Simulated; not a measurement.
The structure below was handed to an optimiser as a first guess. Al(Et)2, ligands placed rigidly round Al1: bent 120.

```xyz
15

Al    -0.0284    -0.0244    -1.0205
C      1.7339    -0.0244    -0.0031
C      2.4691    -1.3725     0.0527
H      1.6340     0.3646     1.0206
H      2.3808     0.7077    -0.5238
H      2.5848    -1.7902    -0.9467
H      1.9056    -2.0892     0.6490
H      3.4593    -1.2692     0.4955
C     -1.7942    -0.0244    -0.0011
C     -2.4261     1.3784    -0.0744
H     -1.6732    -0.3061     1.0567
H     -2.5044    -0.7576    -0.4148
H     -2.5873     1.6709    -1.1141
H     -1.7672     2.1215     0.3799
H     -3.3867     1.4150     0.4441
```
Charge 0, spin multiplicity 2.

The numbers are results of PBE0/def2-TZVP, unrestricted as run, not measurements.

After 40 energy evaluations the energy has fallen by 0.109 eV and the intended bonds are there, in a shape that is bent, 117°. The end point (C2): minimum.

Final distances Al1–C2 1.987 Å, Al1–C9 1.987 Å; angles at Al1 117°.

Another start of this set ends 0.021 eV lower at this level (bent, 118°; that end against this one: another conformation, C–Al–C–C torsions 16/180° against 48°; C1). At the end point <S²> = 0.75. Bonds are judged by distance (1.2 times the sum of covalent radii, 1.32 for bridging hydrogen, 1.5 where pieces are held stiffly; atoms across a flat four-ring of two O, N, S or halogen bridges, and doubly bridged s-block atoms, are not joined).

The first relaxation and Hessian took very roughly 29 core-minutes.
